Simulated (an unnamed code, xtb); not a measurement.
One start relaxed at several levels (xtb for GFN2-xTB, else the unnamed code in def2-TZVP; correlated levels with the program's default frozen cores; the unnamed code runs restricted): C2H7FSi (intended: SMILES CC[SiH2]F), all coordinates scaled by 1.20.

```xyz
11

C      0.6821    -1.2597     0.8600
C     -0.7514    -0.2173     0.4147
Si    -0.1607     1.3791    -1.0543
F      0.5258     0.5195    -2.7528
H      1.6386    -0.5189     1.4201
H      0.2999    -2.1906     1.7333
H      1.1688    -1.8673    -0.2222
H     -1.7034    -0.9741    -0.1296
H     -1.2376     0.3647     1.5103
H      1.1045     2.3877    -0.3505
H     -1.5667     2.3768    -1.4291
```
Charge 0, spin multiplicity 1.

MP2 started from a stationary point reached with PBE0-D3(BJ)/def2-TZVP. Bonds are judged by distance (1.2 times the sum of covalent radii, 1.32 for bridging hydrogen, 1.5 where pieces are held stiffly; atoms across a flat four-ring of two O, N, S or halogen bridges, and doubly bridged s-block atoms, are not joined).

| level | first stationary point | lowering from it (kcal/mol) | final structure | point group | C–C bonds (Å) | C–Si bonds (Å) | F–Si bonds (Å) | lowest mode (cm⁻¹) | rough cost (core-s, shared machine) |
|---|---|---|---|---|---|---|---|---|---|
| GFN2-xTB | minimum | 0.0 | same bonds | C1 | 1.528 | 1.898 | 1.613 | 60 | - |
| PBE0-D3(BJ) | minimum | 0.0 | same bonds | C1 | 1.527 | 1.859 | 1.606 | 85 | 300 |
| MP2 | minimum | 0.0 | same bonds | C1 | 1.533 | 1.861 | 1.609 | 88 | 900 (from a pre-relaxed start) |
